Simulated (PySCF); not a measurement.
2-silylethylsilane (C2H10Si2), SMILES C([SiH3])C[SiH3]. Heavy atoms are numbered as in [SiH3:1][CH2:2][CH2:3][SiH3:4]. Hydrogens are named by the atom that carries them.

Coordinates come from a B3LYP-D3(BJ)/def2-SVP optimisation. Other conformers were not sampled.

These are PBE/def2-TZVP run with PySCF values and carry that method's errors.

ESP charges are fitted to the potential on shells at 1.4 to 2.0 van der Waals radii. Atomic charges (e), one atom of each kind:

```tsv
atom	ESP fit	IAO	Mulliken	meta-Löwdin	Löwdin
Si1 (SiH3)	0.12	0.56	(withheld)	0.43	0.23
C2 (CH2)	-0.09	-0.53	(withheld)	-0.42	-0.43
H on Si1	-0.05	-0.11	(withheld)	-0.08	-0.03
H on C2	0.06	0.15	(withheld)	0.12	0.15
```

Task: Some entries are withheld; supply them. (Estimate from the structure and the level; the computed values follow.)

Result: 
- Si1 (SiH3), Mulliken: 0.14
- C2 (CH2), Mulliken: -0.31
- H on Si1, Mulliken: -0.03
- H on C2, Mulliken: 0.13

Task: Give the Mayer and Wiberg (Löwdin basis) orders of the bonds. (An estimate is asked for; the answer gives what the named calculation found.)

Result: 
```json
[
 {"bond": "Si1–C2", "Mayer": "1.01", "Wiberg": "1.19"},
 {"bond": "C2–C3", "Mayer": "0.99", "Wiberg": "1.27"},
 {"bond": "C3–Si4", "Mayer": "1.01", "Wiberg": "1.19"}
]
```
